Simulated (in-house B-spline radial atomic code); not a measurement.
The outermost shell (largest non-relativistic mean radius) with and without relativity; Dirac values are averaged over j. Computed with a radial B-spline atomic code at the basis-set limit: non-relativistic Hartree-Fock and Dirac-Hartree-Fock, averages of the configuration (point nuclei without relativity, finite nuclei with it).

```tsv
ion	configuration	outermost shell	radius non-relativistic (bohr)	radius Dirac (bohr)	radius change (%)	level non-relativistic (eV)	level Dirac (eV)	spin-orbit splitting (eV)
B	[He] 2s2 2p1	2p	2.2048	2.205	0.011121	-8.432	-8.4288	0.0025293
Fe	[Ar] 3d6 4s2	4s	3.2416	3.2046	-1.1414	-7.078	-7.1761	-
Sr	[Kr] 5s2	5s	4.633	4.564	-1.4887	-4.856	-4.9324	-
Pd	[Kr] 4d10	4d	1.5331	1.5504	1.1312	-9.143	-8.928	0.5648
Ac	[Rn] 6d1 7s2	7s	5.2341	4.6016	-12.084	-4.381	-5.1857	-
Am	[Rn] 5f7 7s2	?	?	?	?	?	?	?
Cm	[Rn] 5f7 6d1 7s2	?	?	?	?	?	?	?
Fl	[Rn] 5f14 6d10 7s2 7p2	7p	3.7465	3.552	-5.1924	-6.172	-6.5675	4.6598
```

Q: Fill in the row of Am.

A: outermost shell: 7s; radius non-relativistic (bohr): 5.1311; radius Dirac (bohr): 4.4028; radius change (%): -14.194; level non-relativistic (eV): -4.399; level Dirac (eV): -5.2049.

Q: Fill in the row of Cm.

A: outermost shell: 7s; radius non-relativistic (bohr): 4.8621; radius Dirac (bohr): 4.0816; radius change (%): -16.053; level non-relativistic (eV): -4.712; level Dirac (eV): -5.8968.

Run times: 16 timed runs behind this took 0.03 to 3.4 s of wall time each (median 0.64 s), on one thread (processor not recorded).
